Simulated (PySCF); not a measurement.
Estimate the missing entries of this data sheet.

Species: C6H9NS.
Z-matrix (Å and degrees, GFN2-xTB geometry), rows numbered from 1:
```
C 
C   1  1.4936
S   2  1.6405  1  120.50
C   2  1.4329  1  118.92  3   179.32
C   4  1.3433  2  128.50  1     1.11
C   5  1.4978  4  110.04  2  -178.36
N   6  1.4628  5  105.59  4   -11.96
C   7  1.4623  6  106.24  5    19.15
H   1  1.0868  2  110.15  3     1.26
H   1  1.0898  2  110.53  3   122.00
H   1  1.0900  2  109.98  3  -119.02
H   5  1.0746  4  127.75  2     0.07
H   6  1.0921  5  113.34  4  -135.20
H   6  1.1004  5  109.26  4   104.97
H   7  1.0143  6  109.66  5   -99.29
H   8  1.0899  4  112.73  2   -46.48
H   8  1.0974  4  109.12  2    73.32
```

| property | level | value |
| --- | --- | --- |
| point group of the GFN2-xTB geometry | GFN2-xTB | ? |
| rotational constants A, B, C of the GFN2-xTB geometry | GFN2-xTB | 3.432, 1.168, 0.892 GHz |
| dipole moment | PBE0/pcSseg-1 | ? |
| HOMO energy | PBE0/pcSseg-1 | -6.30 eV |
| LUMO energy | PBE0/pcSseg-1 | ? |
| 13C chemical shifts (computed TMS as zero) by class | GIAO PBE0/pcSseg-1 | ? |
| 1H chemical shifts (computed TMS as zero) by class | GIAO PBE0/pcSseg-1 | ? |
| isotropic shieldings of nuclei other than C and H, by class | GIAO PBE0/pcSseg-1 | 224 (N7), -569 (S3) ppm |

Electronic properties: PySCF, gas phase, density fitting. NMR classes are plain means over equivalent atoms (diastereotopic ones count apart unless rotation or inversion swaps them), as if these changed places fast; in this geometry the members of some classes differ.

(1) The LUMO energy?

(2) The 13C chemical shifts (computed TMS as zero) by class?

(3) What is the point group of the GFN2-xTB geometry?

(4) The dipole moment?

(5) The 1H chemical shifts (computed TMS as zero) by class?

## Answers

(1) -2.54 eV.

(2) 248.9 (C2), 157.4 (C4), 142.7 (C5), 62.3 (C6), 61.7 (C8), 39.4 (C1) ppm.

(3) C1.

(4) 3.63 D.

(5) 6.69 (H12), 4.28 (H13/H14), 4.21 (H16/H17), 3.23 (H9/H10/H11), 0.94 (H15) ppm.

The dipole matches unit charges of opposite sign 0.76 Å apart (1 e·Å = 4.8032 D). The rotational constants make it an asymmetric top with κ = (2B − A − C)/(A − C) = -0.78, nearer the prolate limit (−1). With B = h/(8π²I), that is 505.379 GHz u Å² over I, the principal moments of inertia are 147.2, 432.6 and 566.7 u Å² (most abundant isotopes).

One conformer stands for the species.

The PBE0/pcSseg-1 NMR shielding run behind this (17 atoms in its input) needed 23 s of wall time on one thread (processor not recorded).
